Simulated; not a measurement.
Start from `C[SiH](S)[AlH][OH]` and change one atom or group to get `C[SiH](S)[SeH]`.

PBE0-D4/def2-TZVP geometries, multiplicity 1. Each molecule was computed in one conformer, which needn't be the lowest.

Scalar relativity is left out up to krypton.

| property | `C[SiH](S)[AlH][OH]` |
| --- | --- |
| LUMO energy (B3LYP/def2-TZVPP) / eV | -0.46 |
| LUMO energy (PBE0/def2-TZVPP) / eV | -0.27 |
| size of the dipole moment (PBE/def2-TZVPP) / D | 1.72 |
| HOMO energy (PBE/def2-TZVPP) / eV | -5.63 |
| HOMO energy (ωB97M-V/def2-TZVPP) / eV | -8.63 |
| HOMO–LUMO gap (B3LYP/def2-TZVPP) / eV | 6.01 |

Question: What does the change do to each property? (An estimate is asked.)

Answer: the program gave:
```tsv
property	`C[SiH](S)[SeH]`	shift
LUMO energy (B3LYP/def2-TZVPP) / eV	-0.23	0.23
LUMO energy (PBE0/def2-TZVPP) / eV	0.03	0.30
size of the dipole moment (PBE/def2-TZVPP) / D	2.14	0.42
HOMO energy (PBE/def2-TZVPP) / eV	-5.97	-0.34
HOMO energy (ωB97M-V/def2-TZVPP) / eV	-9.27	-0.64
HOMO–LUMO gap (B3LYP/def2-TZVPP) / eV	6.63	0.62
```

With PBE0 the HOMO falls by 0.45 eV and the LUMO rises by 0.30 eV, so the gap widens by about 0.75 eV. PBE moves the HOMO by -0.34 eV and ωB97M-V by -0.64 eV. Dipoles are sizes alone; their direction can turn.

B3LYP here is the variant with VWN-RPA as its local correlation; programs differ in this.

Spin–orbit coupling is left out; it splits and shifts lone-pair levels of the heavy atoms by tenths of an eV.

Positive LUMOs are unbound, so they and the gaps depend on the basis.

Wall times of runs on species here (10 to 12 atoms): PBE0-D4/def2-TZVPP single point (2 runs), 4.2 s each; wB97M-V/def2-TZVPP single point (2 runs), 15 to 16 s each; PBE0-D4/def2-TZVP relaxation (2 runs), 40 to 50 s each. They ran on 4 threads of Arm Neoverse V1 or Arm Neoverse V2. The hosts were shared with other jobs. The program was a development build.
